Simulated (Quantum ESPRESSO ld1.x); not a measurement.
ld1.x (Quantum ESPRESSO 7.5) input

```
 &input
    zed=94.0,
    iswitch=1,
    rel=1,
    dft='SLA-NOC-B88-NOGC',
    config='[Rn] 5f5 7s0 6d0 7p0 6f0',
    verbosity='high',
    prefix='ld1',
    max_out_wfc=37,
    file_charge='ld1.rho',
 /
```

Command: `OMP_NUM_THREADS=1 ld1.x < ld1.in > ld1.out`

It prints:

```
     Program LD1 v.7.5 starts

     --------------------------- All-electron run ----------------------------

     scalar relativistic calculation

     atomic number is 94.00
     dft =SLA-NOC-B88-NOGC   lsd =0 sic =0 latt =0  beta=0.20 tr2=1.0E-14
     Exchange-correlation= SLA-NOC-B88-NOGC
                           (   1   0   1   0   0   0   0)
     mesh =2145 r(mesh) = 100.35413 a.u. xmin = -8.00 dx = 0.00800
     1 Ry =  13.60569312 eV, c = 137.03599908

     n l     nl                  e(Ry)          e(Ha)          e(eV)
     1 0     1S 1( 2.00)   -8999.682832911   -4499.841416456-122446.9228289
     2 0     2S 1( 2.00)   -1698.100040114    -849.050020057 -23103.8280379
     2 1     2P 1( 6.00)   -1398.894930850    -699.447465425 -19032.9351405
     3 0     3S 1( 2.00)    -433.064737973    -216.532368987  -5892.1459273
     3 1     3P 1( 6.00)    -350.511386496    -175.255693248  -4768.9503608
     4 0     4S 1( 2.00)    -113.079893562     -56.539946781  -1538.5303302
     4 1     4P 1( 6.00)     -86.159216175     -43.079608087  -1172.2558550
     3 2     3D 1(10.00)    -281.597027020    -140.798513510  -3831.3227340
     5 0     5S 1( 2.00)     -26.744161177     -13.372080588   -363.8728498
     5 1     5P 1( 6.00)     -18.327250195      -9.163625098   -249.3549419
     4 2     4D 1(10.00)     -59.994857559     -29.997428780   -816.2716209
     6 0     6S 1( 2.00)      -5.446223964      -2.723111982    -74.0996519
     5 2     5D 1(10.00)      -9.712479749      -4.856239875   -132.1450189
     4 3     4F 1(14.00)     -32.557636307     -16.278818153   -442.9692084
     6 1     6P 1( 6.00)      -3.416874111      -1.708437055    -46.4889406
     5 3     5F 1( 5.00)      -1.986437182      -0.993218591    -27.0268547
     7 0     7S 1( 0.00)      -1.611065783      -0.805532892    -21.9196666
     6 2     6D 1( 0.00)      -1.604187562      -0.802093781    -21.8260837
     7 1     7P 1( 0.00)      -1.165647712      -0.582823856    -15.8594451
     6 3     6F 1( 0.00)      -0.649046470      -0.324523235     -8.8307271

     final scf error:  2.1E-15 reached in  31 iterations

     Etot =  -59131.676923 Ry,  -29565.838461 Ha, -804527.450060 eV

     Ekin =   70330.129082 Ry,   35165.064541 Ha,  956890.153586 eV
     Encl = -150246.653373 Ry,  -75123.326687 Ha,-2044209.858551 eV
     Eh   =   21757.222637 Ry,   10878.611319 Ha,  296022.094413 eV
     Exc  =    -972.375269 Ry,    -486.187634 Ha,  -13229.839507 eV

     normalization and overlap integrals

     s(1S/1S) =  1.000000  <r> =   0.0132  <r2> =    0.0002  r(max) =   0.0078
     s(1S/2S) = -0.057298
     s(1S/3S) = -0.025001
     s(1S/4S) = -0.012736
     s(1S/5S) = -0.006460
     s(1S/6S) = -0.002910
     s(1S/7S) = -0.001219
     s(2S/2S) =  1.000000  <r> =   0.0554  <r2> =    0.0037  r(max) =   0.0467
     s(2S/3S) = -0.016543
     s(2S/4S) = -0.008008
     s(2S/5S) = -0.004013
     s(2S/6S) = -0.001802
     s(2S/7S) = -0.000754
     s(2P/2P) =  1.000000  <r> =   0.0520  <r2> =    0.0033  r(max) =   0.0401
     s(2P/3P) = -0.012362
     s(2P/4P) = -0.005713
     s(2P/5P) = -0.002743
     s(2P/6P) = -0.001104
     s(2P/7P) = -0.000468
     s(3S/3S) =  1.000000  <r> =   0.1430  <r2> =    0.0234  r(max) =   0.1322
     s(3S/4S) = -0.005966
     s(3S/5S) = -0.002869
     s(3S/6S) = -0.001277
     s(3S/7S) = -0.000534
     s(3P/3P) =  1.000000  <r> =   0.1479  <r2> =    0.0254  r(max) =   0.1354
     s(3P/4P) = -0.004871
     s(3P/5P) = -0.002244
     s(3P/6P) = -0.000896
     s(3P/7P) = -0.000379
     s(4S/4S) =  1.000000  <r> =   0.3091  <r2> =    0.1078  r(max) =   0.2943
     s(4S/5S) = -0.002110
     s(4S/6S) = -0.000914
     s(4S/7S) = -0.000380
     s(4P/4P) =  1.000000  <r> =   0.3341  <r2> =    0.1267  r(max) =   0.3162
     s(4P/5P) = -0.001690
     s(4P/6P) = -0.000658
     s(4P/7P) = -0.000278
     s(3D/3D) =  1.000000  <r> =   0.1347  <r2> =    0.0212  r(max) =   0.1109
     s(3D/4D) = -0.003581
     s(3D/5D) = -0.001465
     s(3D/6D) = -0.000441
     s(5S/5S) =  1.000000  <r> =   0.6386  <r2> =    0.4557  r(max) =   0.6094
     s(5S/6S) = -0.000612
     s(5S/7S) = -0.000251
     s(5P/5P) =  1.000000  <r> =   0.7204  <r2> =    0.5822  r(max) =   0.6762
     s(5P/6P) = -0.000433
     s(5P/7P) = -0.000180
     s(4D/4D) =  1.000000  <r> =   0.3462  <r2> =    0.1378  r(max) =   0.3188
     s(4D/5D) = -0.001235
     s(4D/6D) = -0.000364
     s(6S/6S) =  1.000000  <r> =   1.3991  <r2> =    2.1841  r(max) =   1.2824
     s(6S/7S) = -0.000140
     s(5D/5D) =  1.000000  <r> =   0.8415  <r2> =    0.8039  r(max) =   0.7624
     s(5D/6D) = -0.000231
     s(4F/4F) =  1.000000  <r> =   0.3404  <r2> =    0.1354  r(max) =   0.2760
     s(4F/5F) = -0.000618
     s(4F/6F) = -0.000138
     s(6P/6P) =  1.000000  <r> =   1.7173  <r2> =    3.3055  r(max) =   1.5414
     s(6P/7P) = -0.000091
     s(5F/5F) =  1.000000  <r> =   1.2989  <r2> =    2.0480  r(max) =   0.9770
     s(5F/6F) = -0.000075
     s(7S/7S) =  1.000000  <r> =   3.2147  <r2> =   11.4665  r(max) =   2.9704
     s(6D/6D) =  1.000000  <r> =   2.5044  <r2> =    7.1154  r(max) =   2.1398
     s(7P/7P) =  1.000000  <r> =   4.0108  <r2> =   17.8631  r(max) =   3.7162
     s(6F/6F) =  1.000000  <r> =   5.1907  <r2> =   30.2315  r(max) =   4.6122

     ------------------------ End of All-electron run ------------------------
```

Run on one thread of a shared host, so times are rough (Intel(R) Xeon(R) Processor @ 2.60GHz): 0.77 s of CPU time, 2.2 s wall, 31 iterations on 2145 mesh points.
